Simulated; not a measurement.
All-electron atom: Rn XXX in [Kr] 4d10 4f11. All-electron calculation, scalar-relativistic Kohn-Sham, LDA (Slater exchange, VWN5 correlation), spin-polarised, spherical densities, finite nucleus; open shells are filled with parallel spins first (spin-orbit coupling, left out, can overturn this in heavy ions); Fermi nuclear charge, rms radius 5.6915 fm. Program: a radial shooting solver on a logarithmic mesh with Libxc functionals.

Unscreened Slater integrals over Kohn-Sham orbitals (cm^-1). They are taken over the spin-up orbitals.

F0(4f,4f): 534810
F2(4f,4f): 279100
F4(4f,4f): 181030
F6(4f,4f): 132080
F0(4f,4d): 521220
F2(4f,4d): 260650
F4(4f,4d): 169390
G1(4f,4d): 282780
G3(4f,4d): 189590
G5(4f,4d): 137640
F0(4f,4p): 528160
F2(4f,4p): 268030
G2(4f,4p): 223250
G4(4f,4p): 160470
F0(4d,4d): 515830
F2(4d,4d): 263530
F4(4d,4d): 178310
F0(4d,4p): 521870
F2(4d,4p): 268440
G1(4d,4p): 337560
G3(4d,4p): 214260
F0(4p,4p): 529180
F2(4p,4p): 276550

Derived for the open shells (J is the average intra-shell exchange parameter used in DFT+U). 4f: F4/F2 = 0.649, F6/F2 = 0.473, J = (286 F2 + 195 F4 + 250 F6)/6435 = 23020 cm^-1.

The run behind this took 0.21 s of wall time on one thread (processor not recorded).
